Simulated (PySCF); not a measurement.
The 39-electron isoelectronic series, spin-free X2C

Calculated with PySCF 2.14 from differences of total energies of unrestricted determinants, without spin-orbit coupling. Each ion has its own even-tempered basis scaled to its charge (19s14p9d4f3g for the first); frozen: [Ar] 3d10. Ionisation energies in eV.

```tsv
ion	configuration	UHF	NIST (with spin-orbit, Breit and QED)
Tm³⁰⁺	[Kr] 4d3 (4F)	1153.4	1157 ± 4 (t)
Yb³¹⁺	[Kr] 4d3 (4F)	1219.4	1224 ± 4 (t)
Lu³²⁺	[Kr] 4d3 (4F)	1287.2	1292 ± 4 (t)
Ta³⁴⁺	[Kr] 4d3 (4F)	1428.1	1434 ± 5 (t)
Ir³⁸⁺	[Kr] 4d3 (4F)	1730.9	1739 ± 4 (t)
Au⁴⁰⁺	[Kr] 4d3 (4F)	1893.0	1904 ± 4 (t)
Po⁴⁵⁺	[Kr] 4d3 (4F)	2329.1	2345 ± 4 (t)
At⁴⁶⁺	[Kr] 4d3 (4F)	2421.7	2439 ± 4 (t)
Rn⁴⁷⁺	[Kr] 4d3 (4F)	2516.0	2535 ± 4 (t)
Fr⁴⁸⁺	[Kr] 4d3 (4F)	2612.2	2631 ± 4 (t)
```

Each ion has its own basis, so a series isn't perfectly smooth.

NIST values marked (s) are semi-empirical, (t) theoretical. Open shells are high-spin determinants of the terms that Hund's rules give; for the heavier ions, far from LS coupling, these are not the ground levels.

Spin-orbit coupling of the open shells is absent from the calculated values and included in NIST's; it grows fast with Z.
